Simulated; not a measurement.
Values are calculated unless marked as measured or tabulated.
Np II, 92 electrons, occupied as [Rn] 5f4 7s2 (not the ground configuration).

Code: a radial shooting solver on a logarithmic mesh with Libxc functionals. Model: Dirac Kohn-Sham, PBEsol, spin-unpolarised, spherical densities, point nucleus; open shells fill j = l - 1/2 first.

Energy parts (hartree):
total: -28872.2490
kinetic: 35650.9631
electron-nucleus: -74765.8981
Hartree: 10723.7640
exchange-correlation: -481.0780

Orbitals (lengths in bohr, moments of r in powers of bohr; r(90%) holds 90 % of the orbital's charge):
orbital	occ.	eigenvalue (hartree)	r(90%)
1s1/2	2	-4369.791	0.0249
2s1/2	2	-819.6674	0.0880
2p1/2	2	-790.4793	0.0762
2p3/2	4	-642.0095	0.0899
3s1/2	2	-207.8435	0.214
3p1/2	2	-194.6181	0.206
3p3/2	4	-160.3110	0.232
3d3/2	4	-139.5329	0.207
3d5/2	6	-132.6170	0.214
4s1/2	2	-53.50765	0.450
4p1/2	2	-47.54057	0.453
4p3/2	4	-38.54350	0.505
4d3/2	4	-29.09033	0.512
4d5/2	6	-27.44223	0.527
4f5/2	6	-15.00868	0.534
4f7/2	8	-14.57513	0.542
5s1/2	2	-12.17783	0.922
5p1/2	2	-9.84407	0.966
5p3/2	4	-7.68244	1.08
5d3/2	4	-4.27762	1.23
5d5/2	6	-3.95666	1.27
5f5/2	4	-0.43846	2.23
5f7/2	0	-0.40281	2.31
6s1/2	2	-2.09832	2.04
6p1/2	2	-1.41927	2.31
6p3/2	4	-1.06305	2.66
7s1/2	2	-0.37115	5.19

The highest occupied level is 7s1/2 at -10.100 eV. The configuration is held as typed, so some empty levels lie below it. The density falls to 0.001 e/bohr^3 at r = 4.93 bohr. Summed over all electrons, <r^2> = 82.27 bohr^2, which gives a Langevin (diamagnetic) susceptibility term of -65.2 x 10^-6 cm^3/mol.

Timing: the run behind this needed 0.22 s (wall time) on one thread (processor not recorded).
